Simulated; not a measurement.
Polarisability of the lawrencium ion Lr3+, [Rn] 5f14, at imaginary frequency. Method: scalar-relativistic Kohn-Sham, LDA (Slater exchange, Perdew-Wang correlation), spin-polarised, spherical densities, finite nucleus; Fermi nuclear charge, rms radius 5.95 fm (estimated from 0.836 A^(1/3) + 0.57 fm); computed with a radial shooting solver on a logarithmic mesh with Libxc functionals. Response by self-consistent Sternheimer equations with the Hartree and adiabatic LDA kernel, the relativistic mass of each level held fixed and spin-orbit coupling left out.

w (hartree),alpha1(iw) (bohr^3),alpha2(iw) (bohr^5)
0.00266,5.957,11.47
0.0143,5.956,11.47
0.0360,5.950,11.46
0.0697,5.932,11.45
0.118,5.887,11.40
0.186,5.791,11.31
0.280,5.608,11.13
0.413,5.293,10.77
0.605,4.804,10.13
0.892,4.109,9.061
1.35,3.208,7.431
2.12,2.189,5.272
3.59,1.233,2.970
6.94,0.5088,1.172
17.5,0.1177,0.2462

Static values: alpha1 = 5.957 bohr^3 (0.8828 angstrom^3; uncoupled 13.12), alpha2 = 11.47 bohr^5, alpha3 = 86.90 bohr^7. C6 = 40.83, C8 = 441.9, triple-dipole C9 = 166.0 atomic units. One-pole (London) frequency 4 C6 / (3 alpha1^2) = 1.534 hartree, against 1.391 for minus the highest occupied eigenvalue.

The run behind this took 2.2 s (wall time) on one thread (processor not recorded).
